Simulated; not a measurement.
Isoelectronic series with 92 electrons, all held in the configuration [Rn] 5f6, which need not be the ground one along the series. Calculated with a radial shooting solver on a logarithmic mesh with Libxc functionals: Dirac Kohn-Sham, LDA (Slater exchange, Perdew-Wang correlation), spin-unpolarised, spherical densities, finite nucleus; open shells fill j = l - 1/2 first; Fermi nuclear charge, rms radius of each element as measured or else 0.836 A^(1/3) + 0.57 fm. Total energies (hartree) and mean radii <r> (bohr) (* marks an orbital that is empty in some or all of the ions):

ion	E (hartree)	6d3/2*	5f7/2*	6p3/2	5f5/2	6p1/2	6s1/2
Lr11+	-37672.8766	1.446	0.8263	1.269	0.8127	1.120	1.058
Sg14+	-40662.8354	1.292	0.7487	1.160	0.7366	1.021	0.9735
Mt17+	-43828.7758	1.173	0.6875	1.070	0.6764	0.9385	0.9007
Cn20+	-47185.0028	1.077	0.6374	0.9951	0.6270	0.8676	0.8374
Mc23+	-50748.8495	0.9977	0.5953	0.9309	0.5854	0.8058	0.7816
Og26+	-54539.8840	0.9304	0.5592	0.8751	0.5496	0.7511	0.7318

5f7/2 drops below 6p1/2 between Sg14+ and Mt17+. 5f5/2 drops below 6p1/2 between Sg14+ and Mt17+.

Run times: 6 timed runs behind this took 0.25 to 5.4 s of wall time each (median 0.25 s), on one thread of Arm Neoverse N1. The hosts were shared, so the times are rough.
